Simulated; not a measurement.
BMe2(k2-BH4) (C2H10B2). Charge 0, multiplicity 1. Geometry PBE0-D4/def2-SVP, basis def2-TZVP.

```tsv
run	HOMO (eV)	LUMO (eV)
A	-7.78	-0.98
B	-11.70	1.91
C	-8.86	-0.34
D	-10.33	0.79
E	-10.23	0.76
F	-7.41	-1.15
```

LC-ωPBE has ω = 0.4 bohr⁻¹.

Problem. The runs used BHLYP, BLYP, CAM-B3LYP, LC-ωPBE, PBE0, r2SCAN. Estimate which is which.

Solution. A r2SCAN (0 % exact exchange); B LC-ωPBE (range-separated); C PBE0 (25 % exact exchange); D CAM-B3LYP (range-separated); E BHLYP (50 % exact exchange); F BLYP (0 % exact exchange). Exact exchange lowers occupied and raises empty levels; among semilocal functionals meta-GGAs tend to open the gap a little, and such runs are hard to tell apart. The gap grows from 6.25 eV (BLYP) to 13.61 eV (LC-ωPBE).

Cost: 6 timed runs behind this (inputs of 14 atoms) needed 2 to 3.1 s of wall time each (median 2.7 s), on 4 threads of AMD EPYC 7R43. The hosts were shared, so the times are rough. The program was a development build.
